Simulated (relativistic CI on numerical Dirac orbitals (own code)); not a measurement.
**What each ingredient does to the levels of Sg LXXXVII**

Base calculation: Dirac-Coulomb-Breit CI, separate exchange-only KLI orbitals for each configuration, model QED (radiative potential, 1s self-energy scaled to tabulated hydrogen-like ionisation energies), unscaled Slater integrals.

Configuration list (outside the closed core [Ne]): 3s2 3p6 3d2, 3s2 3p5 3d3, 3s 3p6 3d3, 3s2 3p6 3d 4s, 3s2 3p6 3d 4p, 3s2 3p6 3d 4d, 3s2 3p5 3d2 4s, 3s2 3p6 3d 4f, 3s2 3p5 3d2 4p, 3s2 3p6 4s2, 3s2 3p5 3d2 4d, 3s2 3p6 4s 4p, 3s2 3p6 3d 5s, 3s 3p6 3d2 4s, 3s2 3p6 3d 5p, 3s2 3p6 4p 4d, 3s2 3p6 3d 5d, 3s 3p6 3d2 4p, 3s2 3p6 3d 5f, 3s2 3p6 3d 5g, 3s2 3p6 3d 6p, 3s2 3p6 3d 6f, 3p6 3d4, 3p5 3d5, 3p5 3d4 4s, 3s2 3p6 4s 4d, 3s2 3p5 4s2 4d, 3s2 3p6 4p2, 3s2 3p5 4s 4p2, 3p6 3d3 4s, 3p5 3d3 4s2, 3s 3p6 3d 4s2, 3s 3p6 4s2 4p, 3s 3p6 4s2 4d. Double excitations out of closed p, d and f shells are left out; levels of such configurations are missing from the list, as are those of other unlisted configurations, and high levels can miss mixing partners. These lack a partner that the ground configuration has and come out too high: 3s2 3p5 3d2 4p, 3s2 3p5 3d2 4d.

Variants: (1) one mean potential for all configurations; (2) only the first configuration. Shifts of the energy above 3s2 3p6 3d2 3F_2, in eV, for the lowest level and the first level of each name with at least 55 % of one term (blank where a level changes its place among those of its configuration and J or its character, or is not in the variant):

```csv
Level,Base,Δ(1),Δ(2)
3s2 3p6 3d2 3F_2,0.00,0.00,0.00
3s2 3p6 3d2 3P_0,41.22,0.00,+0.32
3s2 3p6 3d2 3F_3,396.02,0.00,-0.23
3s2 3p6 3d2 1G_4,417.26,0.00,-0.14
3s2 3p6 3d2 3P_1,422.77,0.00,+0.19
3s2 3p6 3d2 3F_4,804.33,0.00,-0.31
3s2 3p6 3d2 1S_0,859.20,0.00,-0.02
3s2 3p5 3d3 3I°_7,1241.74,-0.79,
```

At this charge energies of transitions that change n are usually good to better than 1 %, and those within a shell (Δn = 0) to a few per cent.

Ionisation energy from the two ground configurations alone: base 12775.2 eV. The NIST ASD value (theoretical) is 12780 eV.

LS names give the leading component of a level, which can be under half, so a name can repeat, a term be missing and a line seem to break the LS rules.

Cost: 3 timed runs behind this took 0.03 to 5.2 s of wall time each, on one thread of Intel Xeon 6975P-C (Granite Rapids) or Intel Xeon Platinum 8259CL (Skylake/Cascade Lake). The hosts were shared with other jobs.
